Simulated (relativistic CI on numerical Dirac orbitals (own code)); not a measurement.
## Level scheme of Lr¹⁷⁺

These numbers are calculated, not measured: Dirac-Coulomb-Breit CI, separate exchange-only KLI orbitals for each configuration, QED by a radiative potential, unscaled Slater integrals (own radial code, finite nucleus).

Configuration list (outside the closed core [Xe] 4f14 5d10): 5f6.6s2, 5f5.6s2.6p, 5f7.6s, 5f5.6s2.7s, 5f5.6s2.8s. Levels of other configurations are missing.

```
No.  Configuration  Term   J  E (cm⁻¹)   %  Next component (%)
 41    5f5(6F°).6p    5G   5   61673.6  18               13 7G
 42        5f6.6s2    3H   4   62608.9  13               12 5H
 43    5f5(4I°).6p    5K   5   62946.2  17               15 3I
 44        5f6.6s2    5L   7   63976.2  24               14 3K
 45    5f5(2P°).6p    3D   1   64299.1  35               14 7G
 46    5f5(4I°).6p    3H   4   65693.9  22               11 3G
 47    5f5(6F°).6p    5G   6   66310.8  18               14 3H
 48        5f6.6s2    5D   2   66407.8  17               11 7F
 49     5f5.6s2.6p    5D   3   66654.4  14               11 3D
 50    5f5(6P°).6p    7D   1   66736.0  37               22 5P
 51     5f5.6s2.6p    5F   5   67650.4  11       10 5f6.6s2 5H
 52        5f6.6s2    5D   2   67964.5  28               17 5G
 53    5f5(4G°).6p    5H   4   69060.8  19               14 5I
 54    5f5(4M°).6p    5N   9   69656.3  31               21 5M
 55        5f6.6s2    5L   8   70062.7  18    10 5f5.6s2.6p 5M
 56    5f5(6F°).6p    5F   5   71632.1  19               17 7D
 57        5f6.6s2    5L   6   72018.8  19               18 7F
 58    5f5(6H°).6p    5H   7   72277.3  19               17 3L
 59        5f6.6s2    5D   0   72301.3  46    20 5f5.6s2.6p 3P
 60        5f6.6s2    5D   3   72621.5  27               14 5F
 61        5f6.6s2    3M  10   73290.7  23               19 5L
 62    5f5(4G°).6p    5H   5   74120.3  16               15 5I
 63    5f5(4G°).6p    5H   3   74253.5  12       12 5f6.6s2 5G
 64        5f6.6s2    5L   9   74585.4  21               15 3M
 65        5f6.6s2    5G   4   75084.0  17               17 5H
 66        5f6.6s2    3H   5   75452.1  11    11 5f5.6s2.6p 3I
 67    5f5(4L°).6p    3K   6   76042.8  19               15 5L
 68    5f5(4L°).6p    5M   8   76374.4  16       16 5f6.6s2 5L
 69        5f6.6s2    5L   7   76498.9  17    14 5f5.6s2.6p 3L
 70     5f5.6s2.6p    5G   2   76669.5  14               13 7D
```

Energies count from the lowest computed level. Percentages are summed over parent terms; the parents shown are those of the largest component, closed shells are left out there.

The mean weight of the leading LS term, summed over parents, in these 30 levels is 21 %, and that of the leading jj configuration (from the same eigenvectors) 50 %, so jj coupling describes them better and the LS labels are nominal.

At this charge transitions that keep the count of f electrons are usually good to a few per cent. Terms inside the open d or f shell come out 10 to 20 % too wide with unscaled integrals. Levels that differ in their count of f electrons can be misplaced by several ten thousand cm⁻¹, since the correlation energy of f electrons is missing or only estimated; rates across such gaps can be off by orders of magnitude.

LS names give the leading component of a level, which can be under half, so a name can repeat, a term be missing and a line seem to break the LS rules.

The run behind this took 1.3 s on one thread (processor not recorded).
